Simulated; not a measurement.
Reactions of H₄S₂Sn (`[SH][SnH2][SH]`).

Calculated with an electronic-structure code (gas phase, PBE0-D4/def2-TZVP geometries, no zero-point term in ΔE). CBS: MP2 limit from def2 TZ/QZ plus the TZ coupled-cluster correction, frozen cores. This one scheme is used for every species. Elements past krypton have def2 core potentials. For Cd, Ge, Sn outer-core shells are correlated without core-valence functions, which leaves a few kJ/mol of doubt a bond. Scalar relativity is left out up to krypton. One conformer a species, not always the lowest.

**Question.** Order these by ΔE at CCSD(T)/CBS, lowest first. (Estimate.)
A. `[SH][SnH2][SH]` + `O=C[SiH](O)CF` → `F[CH2][SnH2][SH]` + `O=C[SiH](O)S`
B. `[SH][SnH2][SH]` + H₂ → `[SH][SnH3]` + H₂S
C. `[SH][SnH2][SH]` + `[SH][Ge][SH]` → `[SH][SnH]([SH])[SH]` + `[SH][GeH]`
D. `[SH][SnH2][SH]` + PH₃ → `[PH2][SnH2][SH]` + H₂S
E. `[SH][SnH2][SH]` → H₂ + `[SH][Sn][SH]`
F. `[SH][SnH2][SH]` + `[OH][Cd][OH]` → `[OH][SnH2][SH]` + `[OH][Cd][SH]`
G. `[SH][SnH2][SH]` + HCl → `[SH][SnH2][Cl]` + H₂S

**Answer.** F (-51.2 kJ/mol), G (-30.8 kJ/mol), E (-17.6 kJ/mol), A (+11.1 kJ/mol), D (+23.8 kJ/mol), C (+37.3 kJ/mol), B (+48.4 kJ/mol).

Largest T1 diagnostic: 0.017, for `[OH][Cd][OH]`.

Wall times of runs on species here (2 to 11 atoms): PBE0-D4/def2-TZVP relaxation (18 runs), 0.15 to 57 s each; PBE0-D4/def2-TZVP vibrational analysis (14 runs), 0.15 s to 2.3 min each. They ran on 2 to 4 threads of various AMD EPYC, Arm Neoverse and Intel Xeon processors (where recorded). Some hosts were shared, and the program was a development build.
